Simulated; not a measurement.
`B[N]1[CH2][AlH]1` + `CC1=CS1` → `BC1=C(C)S1` + `[CH2]1[NH][AlH]1` at 600 K and 1 bar (formal exchange of groups at a B–N bond).

Gas-phase electronic energies from the program, PBE0-D4/def2-TZVP geometries. CBS: MP2 limit from def2 TZ/QZ plus the TZ coupled-cluster correction, frozen cores.

```
           species  CCSD(T)/CBS energy (Eh)  H − E (kJ/mol)  S (J/(mol·K))
`B[N]1[CH2][AlH]1`               -362.54602           207.1          379.8
         `CC1=CS1`               -514.24663           196.4          360.3
      `BC1=C(C)S1`               -539.64554           239.3          415.4
`[CH2]1[NH][AlH]1`               -337.12157           164.8          328.5
```

H − E and S are ideal-gas, rigid-rotor, harmonic terms from PBE0-D4/def2-TZVP. 1 Eh = 2625.50 kJ/mol, R = 8.31446 J/(mol·K).

Problem. By hand: ΔE, ΔH, ΔS and ΔG.

Solution. ΔE = (-539.64554) + (-337.12157) − (-362.54602) − (-514.24663) = 0.02554 Eh = 67.1 kJ/mol. Δ(H − E) = 239.3 + 164.8 − 207.1 − 196.4 = 0.6, so ΔH = 67.7 kJ/mol. ΔS = 415.4 + 328.5 − 379.8 − 360.3 = 3.8 J/(mol·K). ΔG = 67.7 − 600 × (3.8)/1000 = 65.4 kJ/mol.

Problem. By hand: the equilibrium constant, and the temperature at which ΔG would vanish if ΔH and ΔS stayed fixed.

Solution. log₁₀ K = −ΔG/(RT ln 10) = -5.7. ΔG = 0 at ΔH/ΔS = 17816 K, far beyond where these terms or the molecules hold.

The number of gas molecules stays the same, so ΔS is small and ΔH decides. A doubt of 5 kJ/mol in ΔE shifts log₁₀ K by 0.4 here. These are equilibria of isolated gas molecules and say nothing of rates. Largest T1 diagnostic: 0.018 (customary marks: 0.02 for closed shells, 0.045 for open ones).

Wall-clock times of runs on species here (7 to 10 atoms): PBE0-D4/def2-TZVP relaxation (4 runs), 12 s to 2.3 min each; PBE0-D4/def2-TZVP vibrational analysis (4 runs), 42 s to 3.8 min each. They ran on 2 threads of Arm Neoverse V1 or Arm Neoverse V2. The hosts were shared, so the times are rough. The program was a development build.
